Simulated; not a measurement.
Saddle point of C$_{2}$H$_{9}$BFN, closed shell (C₂H₈BN ([CH3][B]([CH3])[NH2]) + HF → C₂H₆BF ([CH3][B]([CH3])[F]) + NH₃ (still joined by a long B–N bond); bonds formed: B1–F6, N2–H5; bonds broken: H5–F6; bonds weakened to dative contacts: B1–N2), PBE0-D4/def2-TZVP structure:

| atom | x (Å) | y (Å) | z (Å) |
| --- | --- | --- | --- |
| B1 | -0.0314 | 0.0049 | 0.0279 |
| N2 | 1.3581 | -0.4461 | 0.4819 |
| C3 | -0.9290 | -1.0947 | -0.6497 |
| C4 | -0.1966 | 1.5391 | -0.2773 |
| H5 | 0.6389 | -0.4004 | 1.5744 |
| F6 | -0.4222 | -0.1431 | 1.8444 |
| H7 | 2.1107 | 0.2248 | 0.4295 |
| H8 | 1.6678 | -1.3660 | 0.2045 |
| H9 | -1.9906 | -0.8516 | -0.5690 |
| H10 | -0.7835 | -2.0934 | -0.2275 |
| H11 | -0.6969 | -1.1534 | -1.7199 |
| H12 | 0.1045 | 1.7452 | -1.3114 |
| H13 | -1.2371 | 1.8565 | -0.1814 |
| H14 | 0.4074 | 2.1781 | 0.3735 |

Energies are electronic, without zero-point energy. Barriers and step energies count from the start structure reached by relaxing down the imaginary mode; all methods use the PBE0-D4 structures, on which another method's saddle can fall below an end. Basis: def2-TZVPP, with def2-QZVPP for the basis limit; cores frozen in the correlated methods. B3LYP uses VWN-RPA correlation. Extrapolation: Hartree–Fock as exp(−7.88 √X), correlation as X^−2.97.

| method | barrier (kcal/mol) | step energy (kcal/mol) |
| --- | --- | --- |
| SPW92 | ? | -15.18 |
| PBE-D4 | 13.25 | -11.59 |
| BLYP-D4 | 16.10 | -10.00 |
| r2SCAN-D4 | ? | -13.84 |
| B97M-V | 16.94 | -13.98 |
| PBE0-D4 | 15.41 | -12.85 |
| B3LYP-D4 | ? | -11.19 |
| r2SCAN0-D4 | 15.50 | -14.28 |
| BHLYP-D4 | 19.60 | -12.81 |
| CAM-B3LYP-D4 | 16.38 | -12.65 |
| wB97X-V | 15.57 | -13.91 |
| wB97M-V | 15.53 | -13.54 |
| B2PLYP | 17.50 | -11.92 |
| PBE-QIDH | 16.25 | -14.12 |
| RPA on PBE | 15.89 | -14.78 |
| HF | 26.82 | -11.50 |
| MP2 | 16.15 | -13.69 |
| CCSD | 18.50 | -13.95 |
| CCSD(T) | 16.81 | -14.14 |

Question: Fill in the withheld barriers. (To be estimated.)

Answer: Computed: B3LYP-D4 17.44; r2SCAN-D4 13.66; SPW92 7.19 kcal/mol. Each is the energy of the saddle less that of the start structure, by the same method.

For comparison, the barrier by CCSD(T) at an estimated basis limit (MP2 extrapolated from triple and quadruple zeta, plus CCSD(T) − MP2 in triple zeta) is 17.66 kcal/mol.

No T1 diagnostic of these runs exceeds 0.012.

Steps of this kind, hydrogen fluoride cutting a network bond, underlie vapour etching and the fluorination step of atomic layer etching.

Labels in which every atom is bracketed show which atoms are joined, not bond orders.

For scale, one of the runs: CCSD(T)/def2-TZVPP, 281 basis functions (an equivalent command: `dft run in.yaml --threads 8`). Time: 2.8 min of wall clock on 8 CPU threads; the host was shared. Peak host memory: 8.7 GiB.
